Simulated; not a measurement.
Reactions of CH7BGeS, SMILES `BS[CH2][GeH3]`.

Program: an electronic-structure code. Geometries: PBE0-D4/def2-TZVP. ΔE: electronic, gas phase. CCSD(T)/CBS adds triple-zeta CCSD(T) − MP2 to the extrapolated MP2 energy (def2 sets, frozen cores). This one scheme is used for every species. DFT in def2-TZVPP. For Ga, Ge outer-core shells are correlated without core-valence functions, which leaves a few kJ/mol of doubt a bond. Scalar relativity is left out up to krypton. Each species was taken in one conformer, which may not be the lowest.

| reaction | CCSD/CBS(def2) (eV) | PBE-D4 (eV) | B2PLYP (eV) | ωB97X-V (eV) |
| --- | --- | --- | --- | --- |
| `BS[CH2][GeH3]` + `C=N` → `C=N[CH2][GeH3]` + `BS` | 0.12 | 0.08 | 0.07 | 0.09 |
| `BS[CH2][GeH3]` + `C[CH2][ZnH]` → `B[CH](C)[ZnH]` + `S[CH2][GeH3]` | 0.50 | 0.52 | 0.55 | 0.53 |
| `BS[CH2][GeH3]` + H–F → `[F][GeH3]` + `BSC` | -0.67 | -0.69 | -0.83 | -0.81 |
| `BS[CH2][GeH3]` + CH₃OH → `O[CH2][GeH3]` + `BSC` | 0.12 | 0.09 | 0.09 | 0.09 |
| `BS[CH2][GeH3]` + CH₃NH₂ → `C[NH][GeH3]` + `BSC` | -0.13 | -0.12 | -0.18 | -0.17 |
| `BS[CH2][GeH3]` + `OC(O)=S` → `OC(=S)[O][GeH3]` + `BSC` | -0.49 | -0.45 | -0.57 | -0.54 |
| `BS[CH2][GeH3]` + `BS` → `BSB` + `S[CH2][GeH3]` | 0.39 | 0.52 | 0.44 | 0.42 |
| `BS[CH2][GeH3]` + `NC#CO` → `NC#C[O][GeH3]` + `BSC` | -0.47 | -0.45 | -0.57 | -0.52 |
| `BS[CH2][GeH3]` + `CC(O)[SiH3]` → `BCC(O)[SiH3]` + `S[CH2][GeH3]` | 1.09 | 1.19 | 1.15 | 1.09 |
| `BS[CH2][GeH3]` + `[NH2][GaH2]` → `B[NH][GaH2]` + `S[CH2][GeH3]` | -0.28 | -0.16 | -0.28 | -0.27 |

(1) Give the CCSD(T)/CBS values in the same order. (An estimate is asked.)

Largest T1 diagnostic: 0.016, for `OC(O)=S`.

Answers

(1) The program gave: 0.13, 0.50, -0.63, 0.13, -0.12, -0.48, 0.42, -0.46, 1.13, -0.24 eV.

Wall-clock times of runs on species here (2 to 14 atoms): PBE0-D4/def2-TZVPP single point (23 runs), 0.15 to 4.5 s each; wB97X-V/def2-TZVPP single point (23 runs), 0.4 to 13 s each; PBE0-D4/def2-TZVP relaxation (23 runs), 0.76 to 43 s each; PBE0-D4/def2-TZVP vibrational analysis (17 runs), 1.2 s to 2.8 min each. They ran on 2 to 4 threads of various AMD EPYC, Arm Neoverse and Intel Xeon processors (where recorded). Some hosts were shared, so the times are rough. The program was a development build.
